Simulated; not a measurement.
Results of a calculation; reference values are marked as such.
Species: Ra8+. Configuration: [Hg]. Level of theory: scalar-relativistic Kohn-Sham, PBEsol, spin-polarised, spherical densities, point nucleus (a radial shooting solver on a logarithmic mesh with Libxc functionals).

Radial electron density D(r) = 4 pi r^2 rho(r):

r (bohr),D(r) (e/bohr)
0.001547,31.29
0.002064,44.33
0.002753,60.88
0.003672,80.26
0.004858,99.73
0.006479,116.5
0.008642,125.0
0.01153,122.6
0.01525,113.8
0.02034,111.5
0.02713,129.4
0.03618,159.7
0.04826,169.4
0.06386,147.1
0.08517,135.7
0.1136,158.8
0.1515,147.3
0.2005,101.8
0.2674,105.8
0.3566,107.1
0.4756,60.37
0.6344,35.74
0.8394,29.27
1.119,16.01
1.493,5.691
1.991,1.305
2.635,0.1441
3.514,0.004172

D(r) has 4 maxima, at r = 0.00936, 0.0449, 0.125, 0.314 bohr, and minima at 0.0185, 0.0799, 0.224 bohr, inside which lie 1.85, 10.91, 30.11 electrons.

Timing: the run behind this took 0.42 s (wall time) on one thread (processor not recorded).
